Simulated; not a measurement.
Results of a calculation; reference values are marked as such.
All-electron atom: Am11+ in [Hg] 5f2 6p2.

Code: a radial shooting solver on a logarithmic mesh with Libxc functionals. Model: non-relativistic Kohn-Sham, TPSS, spin-polarised, spherical densities, point nucleus; open shells are filled with parallel spins first (spin-orbit coupling, left out, can overturn this in heavy ions); meta-GGA in the generalised Kohn-Sham scheme; relativity is left out, which matters for an element this heavy.

Energy parts (hartree):
| part | energy |
|---|---|
| total | -27668.1338 |
| kinetic | 27663.1333 |
| electron-nucleus | -65084.7123 |
| Hartree | 10204.7782 |
| exchange-correlation | -451.3330 |

Orbitals (lengths in bohr, moments of r in powers of bohr; <r^-3> diverges for s and p1/2; r(90%) holds 90 % of the orbital's charge):
orbital  occ.  eigenvalue (hartree)  r(90%)      <r>  <r^-3>
1s up       1             -3954.875  0.0283  0.01591       -
1s down     1             -3954.870  0.0283  0.01591       -
2s up       1             -695.7624   0.102  0.06651       -
2s down     1             -695.7603   0.102  0.06651       -
2p up       3             -673.9267  0.0904  0.05608   31090
2p down     3             -673.9229  0.0904  0.05608   31090
3s up       1             -182.1487   0.240   0.1651       -
3s down     1             -182.1304   0.240   0.1651       -
3p up       3             -171.4285   0.232   0.1565    7088
3p down     3             -171.4107   0.232   0.1565    7088
3d up       5             -151.4706   0.208   0.1355    1294
3d down     5             -151.4566   0.208   0.1355    1294
4s up       1             -51.61566   0.498   0.3501       -
4s down     1             -51.60836   0.497   0.3500       -
4p up       3             -46.60461   0.501   0.3490    1861
4p down     3             -46.59564   0.501   0.3489    1860
4d up       5             -37.27450   0.506   0.3439   313.5
4d down     5             -37.26237   0.506   0.3439   313.5
4f up       7             -24.33822   0.504   0.3280   82.27
4f down     7             -24.31943   0.503   0.3279   82.28
5s up       1             -16.23783   0.996   0.7099       -
5s down     1             -16.17199   0.994   0.7091       -
5p up       3             -14.23406    1.04   0.7351   467.5
5p down     3             -14.16328    1.04   0.7339   469.3
5d up       5             -10.68671    1.15   0.7982   68.50
5d down     5             -10.60402    1.14   0.7958   69.00
6s up       1              -6.74450    1.91    1.384       -
6s down     1              -6.58600    1.92    1.386       -
5f up       2              -6.43100    1.44   0.9690   12.46
5f down     0              -6.32294    1.43   0.9628   12.68
6p up       2              -6.01360    2.03    1.464   124.4
6p down     0              -5.86039    2.05    1.472   123.1

The highest occupied level is 6p up at -163.64 eV. The configuration is held as typed, so some empty levels lie below it. Spin moment in Bohr magnetons: 4. Virial ratio -V/T = 2.00018. For comparison, the ionisation energy in NIST's Atomic Spectra Database is 184 eV (theoretical). In exact Kohn-Sham theory the highest level is minus the ionisation energy; the functional's error, spin-orbit coupling or QED terms that a run lacks, the filling of open shells and the uncertainty of a tabulated value can all part the two. Summed over all electrons, <r^2> = 27.72 bohr^2, which gives a Langevin (diamagnetic) susceptibility term of -22 x 10^-6 cm^3/mol.

Timing: the calculation behind this took 0.24 s (wall time) on one thread (processor not recorded).
